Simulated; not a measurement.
A set of 12 reactions (ligand exchange), with CCSD(T)/CBS values in kJ/mol:

| reaction | ΔE |
| --- | --- |
| `[SiH3][SiH2]N[SiH2]Cl` + `[OH][Al]([SH])[Cl]` → `[SiH3][O][Al]([SH])[Cl]` + `[SiH3]N[SiH2]Cl` | -109.4 |
| `CC[CH](F)[AlH2]` + `C/C=C/S` → `C/C=C\[S][AlH2]` + `CCCF` | -151.4 |
| `Cl[SiH2][S][GeH3]` + `O[SiH](F)S` → `O[SiH](F)S[SiH2]Cl` + `[SH][GeH3]` | -0.3 |
| `S[SiH](Cl)CCl` + NH₃ → `N[SiH](S)Cl` + `CCl` | -66.2 |
| `[AlH2][SiH]([SiH3])O[SiH3]` + HI → `[AlH2][I]` + `[SiH3]O[SiH2][SiH3]` | -162.8 |
| `BO[CH2][GeH3]` + `NBS` → `NB[S][GeH3]` + `BOC` | -70.9 |
| `[SiH3][SiH2]N[SiH2]Cl` + `S[SiH2]Cl` → `Cl[SiH2]S[SiH2]Cl` + `N[SiH2][SiH3]` | 7.7 |
| `CC[N](C)[Hf]([F])([F])[F]` + NH₃ → `[NH2][Hf]([F])([F])[F]` + `CCNC` | 5.9 |
| `O=C[CH2][GeH3]` + `N[SiH3]` → `[SiH3][NH][GeH3]` + `CC=O` | -18.2 |
| `CB(Cl)N=C=O` + CH₃NH₂ → `CNB(C)Cl` + `N=C=O` | -35.2 |
| `CBC(C)=O` + `O[SiH2]F` → `CBO[SiH2]F` + `CC=O` | -138.0 |
| `CCN([SiH3])P` + H₂Te → `P[TeH]` + `CCN[SiH3]` | -44.3 |

Gas-phase electronic energies from the program, PBE0-D4/def2-TZVP geometries. CCSD(T)/CBS is the MP2 limit (def2-TZVPP, def2-QZVPP) plus CCSD(T) − MP2 in def2-TZVPP, frozen cores. This one scheme is used for every species. Double bonds are as drawn, so ΔE can hold a change between cis and trans. Functionals use def2-TZVPP. B3LYP here is the variant with VWN-RPA as its local correlation; programs differ in this. def2 core potentials past Kr. For Ge, Hf, I, Te outer-core shells are correlated without core-valence functions, which leaves a few kJ/mol of doubt a bond. Scalar relativity is left out up to krypton. One conformer a species, not always the lowest.

(1) Give the mean, mean absolute and largest difference (level minus CCSD(T)/CBS, kJ/mol) for: PBE-D4, r2SCAN-D4, PBE0-D4, B3LYP-D4, ωB97M-V, B2PLYP, PBE0, HF/def2-TZVPP, MP2/def2-TZVPP, SCS-MP2/def2-TZVPP, CCSD(T)/def2-TZVPP, HF/def2-QZVPP, SCS-MP2/def2-QZVPP, CCSD/CBS(def2). (An estimate is asked.)

The largest T1 diagnostic in the set is 0.018, for `N=C=O` (customary mark 0.02).

CCSD(T)/CBS is a level of theory with its own doubt, and the functionals carry their triple-zeta basis error, so these figures describe this set and don't rank the functionals.

## Answers

(1) Computed: 
| level | mean | mean absolute | largest |
| --- | --- | --- | --- |
| PBE-D4 | 5.3 | 8.3 | 29.7 |
| r2SCAN-D4 | 0.2 | 3.9 | 7.8 |
| PBE0-D4 | 1.7 | 5.5 | 19.6 |
| B3LYP-D4 | 1.2 | 3.4 | 12.0 |
| ωB97M-V | -0.4 | 1.8 | -5.8 |
| B2PLYP | -1.3 | 3.8 | 8.8 |
| PBE0 | 0.5 | 5.7 | 15.7 |
| HF/def2-TZVPP | -9.2 | 15.4 | -37.4 |
| MP2/def2-TZVPP | -1.6 | 4.0 | -9.4 |
| SCS-MP2/def2-TZVPP | -1.9 | 4.6 | -14.8 |
| CCSD(T)/def2-TZVPP | 1.5 | 2.6 | 7.5 |
| HF/def2-QZVPP | -9.6 | 16.0 | -40.3 |
| SCS-MP2/def2-QZVPP | -2.9 | 4.0 | -14.9 |
| CCSD/CBS(def2) | -1.1 | 2.3 | -5.0 |

Wall times of runs on species here (2 to 16 atoms): PBE-D4/def2-TZVPP single point (45 runs), 0.3 to 12 s each on 2 to 4 threads, plus one NVIDIA H100 GPU for 3 of the runs; r2SCAN-D4/def2-TZVPP single point (45 runs), 0.6 to 14 s each on 2 to 4 threads, plus one NVIDIA H100 GPU for 3 of the runs; MP2/def2-QZVPP single point (36 runs), 3.1 to 50 s each on 2 to 4 threads, plus one NVIDIA H100 GPU for 4 of the runs; PBE0-D4/def2-TZVP vibrational analysis (35 runs), 1.5 s to 6.3 min each on 2 to 4 threads, plus one NVIDIA H100 GPU for one of the runs. They ran on various AMD EPYC, Arm Neoverse and Intel Xeon processors (where recorded). Some hosts and some GPUs were shared with other jobs. The program was a development build.
